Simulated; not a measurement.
Reactions of CH₆GeO₂ (`OC[O][GeH3]`).

Program: an electronic-structure code. Geometries: PBE0-D4/def2-TZVP. ΔE: electronic, gas phase. CBS: MP2 limit from def2 TZ/QZ plus the TZ coupled-cluster correction, frozen cores. This one scheme is used for every species, atoms too. For atomizations the MP2-based limit and the directly extrapolated one differ by several kJ/mol either way, and by 10 to 25 for some Ge, Se and Sn compounds, so smaller differences from it don't rank the levels. DFT in def2-TZVPP. Open shells (•) are unrestricted, without spin–orbit coupling. Spin–orbit coupling would lower the free atoms: a little for C, O; clearly for Ge. For Ge outer-core shells are correlated without core-valence functions, so the limit isn't a true one: a few kJ/mol of doubt a bond, and 10 to 20 or more in all where bonds break to atoms. Scalar relativity is left out up to krypton. Each species was taken in one conformer, which may not be the lowest.

```csv
reaction,PBE-D4 (eV),PBE0-D4 (eV),CCSD(T)/CBS(def2) (eV)
`OC[O][GeH3]` + `OCS` → `OC[S][GeH3]` + `OCO`,-0.50,-0.49,-0.41
`OC[O][GeH3]` + `[SiH3]N[SiH3]` → `[SiH3][N]([SiH3])[GeH3]` + `OCO`,-0.02,-0.04,-0.05
`OC[O][GeH3]` + `N[SiH](F)F` → `F[SiH](F)[NH][GeH3]` + `OCO`,0.02,0.00,0.00
`OC[O][GeH3]` → `C[O][GeH2][OH]`,-0.84,-0.85,-0.95
`OC[O][GeH3]` + `O[SiH2]S` → `O[SiH2][S][GeH3]` + `OCO`,-0.44,-0.45,-0.39
`OC[O][GeH3]` → C• + Ge• + 6 H• + 2 O•,35.40,34.63,35.09
```

Largest T1 diagnostic: 0.012, for `OC[O][GeH3]`.

Wall-clock times of runs on species here (7 to 13 atoms): PBE-D4/def2-TZVPP single point (11 runs), 1.1 to 3.9 s each; PBE0-D4/def2-TZVP vibrational analysis (8 runs), 35 s to 4 min each. They ran on 2 to 4 threads of various AMD EPYC, Arm Neoverse and Intel Xeon processors (where recorded). Some hosts were shared, so the times are rough. The program was a development build.
